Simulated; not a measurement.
Values are calculated unless marked as measured or tabulated.
Problem. The mean radii <r> (bohr) of the occupied orbitals of an atom or ion are listed with their occupations. Code: a radial shooting solver on a logarithmic mesh with Libxc functionals. Model: scalar-relativistic Kohn-Sham, BLYP, spin-polarised, spherical densities, finite nucleus; Fermi nuclear charge, rms radius of each element as measured or else 0.836 A^(1/3) + 0.57 fm.

| orbital | occ. | <r> |
|---|---|---|
| 1s down | 1 | 0.01143 |
| 1s up | 1 | 0.01143 |
| 2s up | 1 | 0.04790 |
| 2s down | 1 | 0.04790 |
| 2p up | 3 | 0.04633 |
| 2p down | 3 | 0.04633 |
| 3s up | 1 | 0.1241 |
| 3s down | 1 | 0.1241 |
| 3p up | 3 | 0.1312 |
| 3p down | 3 | 0.1312 |
| 3d up | 5 | 0.1201 |
| 3d down | 5 | 0.1201 |
| 4s up | 1 | 0.2658 |
| 4s down | 1 | 0.2658 |
| 4p up | 3 | 0.2917 |
| 4p down | 3 | 0.2917 |
| 4d up | 5 | 0.3012 |
| 4d down | 5 | 0.3012 |
| 4f up | 7 | 0.2897 |
| 4f down | 7 | 0.2897 |
| 5s up | 1 | 0.5351 |
| 5s down | 1 | 0.5349 |
| 5p up | 3 | 0.6098 |
| 5p down | 3 | 0.6097 |
| 5d up | 5 | 0.7002 |
| 5d down | 5 | 0.7001 |
| 6s up | 1 | 1.156 |
| 6s down | 1 | 1.158 |
| 6p up | 3 | 1.444 |
| 6p down | 3 | 1.447 |
| 5f up | 7 | 0.9509 |
| 5f down | 6 | 0.9533 |

Name the element and its charge. Open shells, if any, are filled with parallel spins first.

Solution. Z = 103, lawrencium, charge +4: Lr4+ in [Rn] 5f13. The 1s radius gives Z: for a bare nucleus <r> = (2 gamma + 1)/(2Z) with gamma = sqrt(1 - (Z/c)^2), 0.01126 bohr for Z = 103, and screening makes it slightly larger (0.01143 here). The occupations add up to 99, and the charge is Z minus that.

The run behind this took 0.38 s of wall time on one thread (processor not recorded).
